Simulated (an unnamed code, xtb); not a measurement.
System: CBr (charge 0, doublet). SMILES: [C]Br

Atoms: C1, Br2. Bonds: C1-Br2.

Optimised bond lengths (Å) and angles (degrees) at several levels: GFN-FF with xtb; GFN2-xTB with xtb; HF/def2-TZVP with the unnamed code; PBE/def2-TZVP with the unnamed code; MP2/def2-TZVP with the unnamed code.

| coordinate | GFN-FF | GFN2-xTB | HF/def2-TZVP | PBE/def2-TZVP | MP2/def2-TZVP |
|---|---|---|---|---|---|
| C1-Br2 | 1.834 | 1.761 | 1.837 | 1.832 | 1.804 |
